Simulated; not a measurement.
Ideal-gas functions of CH3BrClFSi, SMILES `C[Si](F)(Cl)Br` at 800 K and 1 bar, from a frequency run at PBE0-D4/def2-TZVP.

Molar mass 177.48 g/mol, point group C1 (symmetry number 1), electronic degeneracy 1, moments of inertia 195.766, 404.776, 462.629 u Å². Harmonic wavenumbers (cm⁻¹, unscaled): 141, 155, 166, 215, 236, 274, 417, 561, 749, 800, 810, 929, 1285, 1439, 1441, 3060, 3150, 3157.

Use S(trans) = R[1.5 ln M + 2.5 ln T − 1.1517]; rotational temperatures θ = 24.2544 K / I; S(rot) = R[ln(√π/σ · √(T³/θAθBθC)) + 1.5]; for each mode x = 1.438777 ν̃/T, S = R[x/(eˣ − 1) − ln(1 − e⁻ˣ)] and H = RT x/(eˣ − 1); 1 cm⁻¹ = 0.0119627 kJ/mol; R = 8.31446 J/(mol·K).

Task: By hand: the entropy, in J/(mol·K).

Result: Translation 194.0. Rotation: θ = 0.1239, 0.0599, 0.0524 K, giving 133.2. Vibration, mode by mode: 19.74, 18.96, 18.40, 16.27, 15.50, 14.28, 10.90, 8.58, 6.44, 5.97, 5.88, 4.95, 2.98, 2.40, 2.39, 0.22, 0.19, 0.19, in all 154.3. Electronic 0.0. Sum 481.5 J/(mol·K).

Task: By hand: H − E and G − E in kJ/mol, counted from the electronic energy.

Result: Zero-point energy ½ × 18985 × 0.0119627 = 113.6; thermal vibration 58.1; translation, rotation and pV give 4 RT = 26.6. H − E = 198.3 kJ/mol, and G − E = 198.3 − 800 × 481.5/1000 = -186.9 kJ/mol.

Vibration gives 32 % of the entropy, 19.7 J/(mol·K) of it from the mode under 150 cm⁻¹: soft modes count most, and the harmonic formula is weakest for them. The sum counts one conformer and one mirror image; others add a mixing term.

Wall times of runs on this molecule (8 atoms): PBE0-D4/def2-TZVP relaxation, 30 s; PBE0-D4/def2-TZVP vibrational analysis, 2.5 min. They ran on 4 threads (processor not recorded). The program was a development build.
